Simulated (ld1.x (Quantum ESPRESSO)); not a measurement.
# LDA (PZ) ultrasoft dataset for Po, scalar-relativistic all-electron reference.

Po (Z = 84), ultrasoft, made with ld1.x (Quantum ESPRESSO) 7.5 (LDA (PZ), scalar-relativistic). Core [Xe] 4f14, reference 5d10 6s2 6p1 (charge +3). Waves: 6s (bound): rcut 1.75, rcutus 1.90 bohr; 6s channel at -2.6 Ry: rcut 1.75, rcutus 1.90 bohr; 6p (bound): rcut 1.65, rcutus 2.00 bohr; 6p channel at -0.95 Ry: rcut 1.65, rcutus 2.00 bohr; 5d (bound): rcut 1.40, rcutus 1.70 bohr; 5d channel at -3 Ry: rcut 1.40, rcutus 1.70 bohr. Local part: all-electron potential smoothed inside 1.50 bohr (lloc = -2). Core correction: Bessel-smoothed model core inside 1.25 bohr. Augmentation charge: PSQ, radius 1.55 bohr.

All-electron outer shells of the reference configuration (LDA (PZ), scalar-relativistic, ld1.x):

```tsv
shell	level (eV)	outermost node (bohr)	outermost maximum (bohr)
5p	-135.47	0.47	0.83
5d	-62.27	0.50	0.99
6s	-44.09	0.95	1.74
6p	-30.38	1.10	2.10
```

What the tests gave:

* Cutoffs needed: 50 Ry and 90 Ry (the cutoffs (Ry, on a coarse ladder) from which the occupation-weighted sum of valence levels, in a spherical-Bessel basis at the reference potential, stays within 10 and 1 mRy of its value at 400 Ry)
* Ghost test: no extra level below or beside the all-electron valence levels (s, p, d, f tested) (spherical-Bessel basis up to 400 Ry, 20 bohr box)
* Largest excitation error: -28 meV (all-electron minus pseudo) for 5d10 6s0 6p6, out of 7 test configurations
* Lowest eigenvalue of the overlap operator: 0.39 (s channel)
* Density cutoff estimated by the generator: 181 Ry

Generation and tests took about 3.8 s on one core of a shared server CPU.
